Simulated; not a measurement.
The numbers below are computed, except where a source is named.
Kr3+, 33 electrons, occupied as [Ar] 3d9 4s2 4p4 (not the ground configuration). Code: a radial shooting solver on a logarithmic mesh with Libxc functionals. Model: Dirac Kohn-Sham, LDA (Slater exchange, Perdew-Wang correlation), spin-unpolarised, spherical densities, finite nucleus; open shells fill j = l - 1/2 first; Fermi nuclear charge, rms radius 4.1884 fm.

Unscreened Slater integrals over Kohn-Sham orbitals (eV). Large and small components are both included.

integral          value
F0(4p3/2,4p3/2)  15.248
F2(4p3/2,4p3/2)  8.0627
F0(4p3/2,4p1/2)  15.372
G2(4p3/2,4p1/2)  8.1190
F0(4p3/2,4s1/2)  16.143
G1(4p3/2,4s1/2)  10.877
F0(4p3/2,3d5/2)  19.718
F2(4p3/2,3d5/2)  4.4397
G1(4p3/2,3d5/2)  1.4788
G3(4p3/2,3d5/2)  1.3974
F0(4p1/2,4p1/2)  15.501
F0(4p1/2,4s1/2)  16.297
G1(4p1/2,4s1/2)  11.064
F0(4p1/2,3d5/2)  20.014
G3(4p1/2,3d5/2)  1.4496
F0(4s1/2,4s1/2)  17.253
F0(4s1/2,3d5/2)  21.924
G2(4s1/2,3d5/2)  1.9143
F0(3d5/2,3d5/2)  46.070
F2(3d5/2,3d5/2)  22.307
F4(3d5/2,3d5/2)  14.086

Timing: the run behind this took 0.15 s (wall time) on one thread (processor not recorded).
